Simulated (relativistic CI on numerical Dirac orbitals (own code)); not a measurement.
# Level scheme of Og⁷⁴⁺

Method of calculation: Dirac-Coulomb-Breit CI, orbitals from a KLI potential per configuration, model QED (radiative potential, 1s self-energy scaled to tabulated hydrogen-like ionisation energies up to Z = 110 and extrapolated), unscaled Slater integrals (own radial code, finite nucleus).

CI space (outside the closed core [Ar] 3d10): 4s²4p⁶4d⁸, 4s²4p⁶4d⁷4f, 4s²4p⁵4d⁹, 4s²4p⁵4d⁸4f, 4s4p⁶4d⁹, 4s²4p⁶4d⁷5s, 4s4p⁶4d⁸4f, 4s²4p⁶4d⁶4f5s, 4s²4p⁶4d⁷5p, 4s²4p⁶4d⁷5d, 4s²4p⁵4d⁸5s, 4s²4p⁶4d⁶5s5p, 4s²4p⁶4d⁷5f, 4s²4p⁶4d⁷6s, 4s²4p⁶4d⁷6p, 4p⁶4d⁹4f, 4s4p⁶4d⁸5s, 4s4p⁶4d⁸5p, 4p⁶4d⁹5p, 4p⁶4d¹⁰, 4p⁵4d¹⁰4f, 4s²4p⁶4d⁶5s², 4s²4p⁶4d⁵4f5s², 4s²4p⁵4d⁶4f5s², 4s4p⁶4d⁶4f5s², 4p⁶4d⁹5s, 4p⁵4d¹⁰5s, 4p⁵4d⁹4f5s, 4p⁶4d⁸5s², 4p⁶4d⁷4f5s², 4p⁵4d⁹5s², 4p⁵4d⁸4f5s². Double excitations out of closed p, d and f shells are left out; levels of such configurations are missing from the list, as are those of other unlisted configurations, and high levels can miss mixing partners.

The lowest level is 4s²4p⁶4d⁸ ³F4, with 82 % of that term; Hund's rules for 4s²4p⁶4d⁸ give ³F with J = 4, in agreement.

```
No.  Configuration  Term  J   E (eV)    %  Next component (%)  Lifetime (s)
  1      4s²4p⁶4d⁸    ³F  4    0.000   82               18 ¹G              
  2      4s²4p⁶4d⁸    ¹D  2    7.130   48               44 ³P      1.97e+01
  3      4s²4p⁶4d⁸    ¹S  0   24.752   57               43 ³P      5.16e-02
  4      4s²4p⁶4d⁸    ³F  3  196.305  100                          1.11e-08
  5      4s²4p⁶4d⁸    ³P  2  203.976   50               27 ³F      1.94e-08
  6      4s²4p⁶4d⁸    ¹G  4  207.410   82               18 ³F      4.38e-08
  7      4s²4p⁶4d⁸    ³P  1  207.582  100                          1.53e-08
  8      4s²4p⁶4d⁸    ³F  2  398.591   65               29 ¹D      7.54e-09
  9      4d⁷(2G)4f   ³G°  4  403.494   29              15 ⁵F°      9.64e-11
 10      4d⁷(2G)4f   ³H°  5  407.156   24              22 ⁵G°      9.17e-11
 11      4d⁷(2G)4f   ³F°  3  408.829   23              19 ⁵D°      2.28e-11
 12      4d⁷(2G)4f   ³P°  2  408.993   25              22 ⁵P°      1.76e-10
 13      4d⁷(4F)4f   ³H°  6  410.610   26              23 ³I°      6.98e-04
 14      4d⁷(4F)4f   ³I°  7  410.895   34              21 ³K°      2.64e-02
 15      4d⁷(2D)4f   ³F°  2  411.028   44              24 ³D°      3.93e-11
 16      4d⁷(2P)4f   ³D°  1  414.391   62              12 ⁵D°      3.39e-11
 17      4d⁷(2P)4f   ³G°  4  416.194   31              22 ¹G°      3.71e-10
 18      4s²4p⁶4d⁸    ³P  0  417.956   57               43 ¹S      6.82e-09
 19      4d⁷(2D)4f   ³G°  3  419.132   33              28 ³F°      1.86e-10
 20      4d⁷(2D)4f   ³P°  0  423.115   65              27 ⁵D°      2.45e-08
 21      4d⁷(2D)4f   ³F°  3  428.721   32              19 ³G°      1.02e-09
 22      4d⁷(2D)4f   ³H°  5  429.235   27              23 ¹H°      5.10e-09
 23      4d⁷(2P)4f   ³D°  1  431.898   32              31 ³P°      8.32e-11
 24      4d⁷(2D)4f   ³G°  4  433.257   28              23 ³H°      3.98e-09
 25      4d⁷(2D)4f   ³D°  2  433.430   30              26 ³F°      2.58e-08
 26      4d⁷(2G)4f   ³H°  6  468.826   47              29 ⁵G°      4.68e-07
 27      4d⁷(4F)4f   ⁵I°  8  470.156   51              42 ³K°      7.63e-07
 28      4d⁷(2G)4f   ³I°  7  473.710   45              39 ⁵H°      6.27e-07
 29      4d⁷(4F)4f   ³D°  2  473.871   33              25 ¹D°      6.34e-10
 30      4d⁷(2G)4f   ³D°  3  478.589   32              21 ³F°      3.72e-12
```

Energies count from the lowest computed level; ° marks odd parity; lifetimes are radiative, by E1, M1, E2, M2, E3 decay to levels of this space only. Percentages are summed over parent terms; the parents shown are those of the largest component, closed shells are left out there.

The mean weight of the leading LS term, summed over parents, in these 30 levels is 46 %, and that of the leading jj configuration (from the same eigenvectors) 99 %, so jj coupling describes them better and the LS labels are nominal.

At this charge energies of transitions that change n are usually good to better than 1 %, and those within a shell (Δn = 0) to a few per cent.

LS names give the leading component of a level, which can be under half, so a name can repeat, a term be missing and a line seem to break the LS rules.

Cost: the calculation behind this took 7.2 s on one thread of Arm Neoverse V2. The host was shared with other jobs, which can slow a run.
